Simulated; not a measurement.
Family: Si29H36 with surface Si-H replaced by Si-Cl. Gas-phase values, no solvent. Each species was relaxed from one start; no search for lower structures was made at this level. All members: neutral, multiplicity 1. Level: PBE-D3(BJ)/def2-SVP.  Orbital energies are measured against the vacuum level.

```json
[
 {"species": "Si29H36 nanodot", "k (number of Cl groups)": "0", "LUMO (eV)": "-2.43"},
 {"species": "Si29H35(Cl)1 nanodot, groups spread as far apart as possible", "k (number of Cl groups)": "1", "LUMO (eV)": "withheld"},
 {"species": "Si29H34(Cl)2 nanodot, groups spread as far apart as possible", "k (number of Cl groups)": "2", "LUMO (eV)": "-2.65"},
 {"species": "Si29H32(Cl)4 nanodot, groups spread as far apart as possible", "k (number of Cl groups)": "4", "LUMO (eV)": "-2.73"},
 {"species": "Si29H30(Cl)6 nanodot, groups spread as far apart as possible", "k (number of Cl groups)": "6", "LUMO (eV)": "-2.98"},
 {"species": "Si29H27(Cl)9 nanodot, groups spread as far apart as possible", "k (number of Cl groups)": "9", "LUMO (eV)": "-3.27"}
]
```

**Question.** Fit LUMO = a + b·x to the 5 complete rows by least squares, with x = k, the number of Cl groups. Give a, b and the rms residual, and predict the withheld value.

**Answer.** Means of the 5 rows: x̄ = 4.2, ȳ = -2.812 eV. Σ(x − x̄)² = 48.8 and Σ(x − x̄)(y − ȳ) = -4.478, so b = -0.092 and a = ȳ − b·x̄ = -2.426 eV. The rms residual is 0.035 eV. At x = 1 the line gives -2.52 eV. The run for Si29H35(Cl)1 nanodot, groups spread as far apart as possible gave -2.54 eV, so the line is off by 0.02 eV, within twice the rms residual.

Codes: unnamed code.
